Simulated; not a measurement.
Complexes of Ni with 8 d electrons: vertical IE (eV) at several levels, gas phase, relaxed structures. Core potentials for I in the def2 sets, no spin–orbit coupling. Singlets are spin-restricted. The spins of the ions were chosen, not always searched. Names give formal oxidation states. The structures are stationary points that may keep the symmetry of their start. Remarks come from the PBE and PBE0 runs and from stability tests at other levels; not every state was tested. HOMO above LUMO (over both spins in singlets and doublets, within one spin in higher multiplets; at PBE or PBE0), or a gap under 0.15 eV within one spin, warns that the state may not be the lowest or that an electron is smeared out.

```json
{"species": "NiCp(allyl) (C8H10Ni)", "state": "singlet to doublet", "geometry": "PBE0-D4/def2-SVP", "PBE-D4/def2-TZVP": "6.96", "r2SCAN-D4/def2-TZVP": "6.86", "remarks": "–"}
{"species": "trans-Ni(CN)2(CNMe)2 (C6H6N4Ni)", "state": "singlet to doublet", "geometry": "PBE-D4/def2-SVP", "PBE-D4/def2-TZVP": "8.85", "r2SCAN-D4/def2-TZVP": "8.88", "remarks": "restricted SCF unstable in HF"}
{"species": "cis-[Ni(H2O)2(en)2]2+ (C4H20N4NiO2²⁺)", "state": "triplet to doublet", "geometry": "PBE-D4/def2-SVP", "PBE-D4/def2-TZVP": "15.07", "r2SCAN-D4/def2-TZVP": "15.56", "remarks": "spin-contaminated (⟨S²⟩ up to 0.93) (+3 doublet)"}
{"species": "cis-NiCl2(PH3)2 (NiP2H6Cl2)", "state": "singlet to doublet", "geometry": "B3LYP-D4/def2-SVP", "PBE-D4/def2-TZVP": "8.33", "r2SCAN-D4/def2-TZVP": "8.43", "remarks": "triplet lower at PBE0"}
{"species": "NiF2", "state": "triplet to quartet", "geometry": "PBE-D4/def2-TZVP", "PBE-D4/def2-TZVP": "11.39", "r2SCAN-D4/def2-TZVP": "11.74", "remarks": "–"}
{"species": "NiH2(PH3)2 (NiP2H8)", "state": "singlet to doublet", "geometry": "PBE-D4/def2-SVP", "PBE-D4/def2-TZVP": "7.82", "r2SCAN-D4/def2-TZVP": "7.37", "remarks": "gap within one spin near zero at PBE or PBE0 (+1 doublet)"}
{"species": "NiI2(NCMe)2 (C4H6I2N2Ni)", "state": "triplet to quartet", "geometry": "r2SCAN-D4/def2-SVP", "PBE-D4/def2-TZVP": "7.06", "r2SCAN-D4/def2-TZVP": "7.30", "remarks": "singlet lower at PBE"}
{"species": "cis-Ni(H2O)2(acac)2 (C10H18NiO6)", "state": "triplet to quartet", "geometry": "PBE-D4/def2-SVP", "PBE-D4/def2-TZVP": "6.94", "r2SCAN-D4/def2-TZVP": "7.21", "remarks": "–"}
```

(1) Estimate the column for PBE0-D4/def2-TZVP.

(1) NiCp(allyl) (C8H10Ni) 6.92; trans-Ni(CN)2(CNMe)2 (C6H6N4Ni) 9.06; cis-[Ni(H2O)2(en)2]2+ (C4H20N4NiO2²⁺) 16.19; cis-NiCl2(PH3)2 (NiP2H6Cl2) 8.58; NiF2 12.19; NiH2(PH3)2 (NiP2H8) 6.92; NiI2(NCMe)2 (C4H6I2N2Ni) 7.52; cis-Ni(H2O)2(acac)2 (C10H18NiO6) 7.64.

Cost: 77 timed runs behind this (inputs of 3 to 35 atoms) needed 1.6 s to 2.4 min of wall time each (median 13 s), on 2 to 4 threads of various AMD EPYC, Arm Neoverse and Intel Xeon processors, plus one NVIDIA H100 GPU for 40 of the runs. Among them: PBE-D4/def2-TZVP single point (22 runs, 3 to 35 atoms), 1.6 to 25 s each on 2 to 4 threads, plus one NVIDIA H100 GPU for 11 of the runs; B3LYP-D4/def2-SVP relaxation (11 atoms), 15 s on 4 threads; PBE0-D4/def2-TZVP single point (23 runs, 3 to 35 atoms), 2.4 s to 2.1 min each on 2 to 4 threads, plus one NVIDIA H100 GPU for 12 of the runs; r2SCAN-D4/def2-SVP relaxation (15 atoms), 59 s on one NVIDIA H100 GPU, with 2 threads. Each time covers all that its run computed. The hosts and some GPUs were shared with other jobs. The program was a development build.
